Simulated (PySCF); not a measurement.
Labels have come off several samples. The candidates:

A. SMILES C=CP(C)C#CC
B. `C/C(C#N)=N\[Si@H](C#N)C=O`
C. `CC(=O)P1C=CC(C)C=C1`

Spectrum 1. ¹H NMR (300 MHz, computed): δ 11.93 (d, 1H), 4.99 (d, 1H), 2.43 (s, 3H). ¹³C{¹H} NMR (computed): δ 236.1 (CH), 165.2 (C), 120.9 (C), 119.5 (C), 34.8 (CH3).

Spectrum 2. ¹H NMR (300 MHz, computed): δ 6.88 (m, 2H), 6.73 (m, 2H), 3.12 (m, 1H), 2.47 (m, 3H), 0.91 (d, 3H). ¹³C{¹H} NMR (computed): δ 223.9 (C), 142.9 (CH), 131.7 (CH), 37.7 (CH), 33.9 (CH3), 19.3 (CH3).

Spectrum 3. ¹H NMR (300 MHz, computed): δ 7.14 (m, 1H), 6.07 (m, 1H), 5.58 (m, 1H), 2.13 (s, 3H), 1.37 (m, 3H). ¹³C{¹H} NMR (computed): δ 155.5 (CH), 132.6 (CH2), 108.2 (C), 86.8 (C), 22.4 (CH3), 6.2 (CH3).

PySCF 2.14.0 with density-fitted response routines calculation with shieldings: GIAO PBE0/pcSseg-1 and GFN2-xTB geometry; averaged over atoms made equivalent by symmetry, fast rotation or ring inversion, one conformer, relativity neglected, in vacuum.

Referencing at the same level of theory: ¹H (σ = 31.72 ppm) and ¹³C (σ = 186.93 ppm) against TMS. Splittings of carbon signals by F and P are missing where no couplings were computed. Where no couplings were computed, multiplicities follow the n + 1 count of equivalent neighbours, and m marks all less simple cases (inequivalent or close neighbours, rings, F or P nearby). Shifts are as computed. Against solution values, carbons near 30 ppm lie about +3 ppm off and those near 130 ppm about +5 ppm. Of 1211 compounds with measured shifts, 218 miss one by over three times the rms of a fit or turn the order of signals round; such compounds aren't used in these exercises.

Question: Which spectrum belongs to which compound?

Answer: 1–B, 2–C, 3–A.

- Spectrum 1 (B): 5 ¹³C signals; δC 120.9 is a nitrile carbon; δC 119.5 is a nitrile carbon.
- Spectrum 2 (C): 6 ¹³C signals; δC 142.9 is an alkene CH; δC 131.7 is an alkene CH.
- Spectrum 3 (A): 6 ¹³C signals; δC 155.5 is an alkene CH; δC 132.6 is a terminal =CH2 carbon.

Cost: 3 timed runs behind this (PBE0/pcSseg-1 NMR shielding; inputs of 15 to 21 atoms) took 15 s to 2.8 min of wall time each, on one thread of AMD EPYC 9R14 or Intel Xeon at 2.5 GHz (where recorded). Some hosts were shared with other jobs, which can slow a run.
